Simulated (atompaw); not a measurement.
**Building the PAW (atompaw) potential for C (Z = 6) (PBEsol, scalar-relativistic).**

C, PAW, made with atompaw 4.2.0.5 (PBEsol, scalar-relativistic). Core [He], reference 2s2 2p1 (charge +1). Waves: 2s (bound): rc 1.30 bohr; 2s channel at -0.75 Ry: rc 2.75 bohr; 2p (bound): rc 2.75 bohr; 2p channel at 0.8 Ry: rc 2.75 bohr; 3d channel at 0.25 Ry: rc 2.20 bohr. Local part: bessel scheme, radius 2.00 bohr. Core correction: smooth core density matched at 1.50 bohr. Augmentation charge: sinc compensation charge, radius 2.35 bohr; PAW radius 2.75 bohr; waves and projectors: custom polynom vanderbiltortho.

All-electron outer shells of the reference configuration (PBEsol, scalar-relativistic, ld1.x):

```tsv
shell	level (eV)	outermost node (bohr)	outermost maximum (bohr)
2s	-25.62	0.38	1.17
2p	-16.91	–	1.11
```

Calculated quality:

| Quantity | Value |
| --- | --- |
| Cutoffs needed | 21 Ry and 30 Ry (the cutoffs (Ry, on a coarse ladder) from which the occupation-weighted sum of valence levels, in a spherical-Bessel basis at the reference potential, stays within 10 and 1 mRy of its value at 400 Ry) |
| Ghost test | no extra level below or beside the all-electron valence levels (s, p, d, f tested) (spherical-Bessel basis up to 400 Ry, 20 bohr box) |
| Lowest eigenvalue of the overlap operator | 0.75 (s channel) |
| Overlap eigenvalues printed by atompaw (projector basis) | 0.815, 1.74, 5.34, 58, 2.79e+04 |
| Share of each valence orbital outside the PAW sphere | 2s 4 %, 2p 7 % |

Generation and tests took about 0.6 s on one core of a shared server CPU.
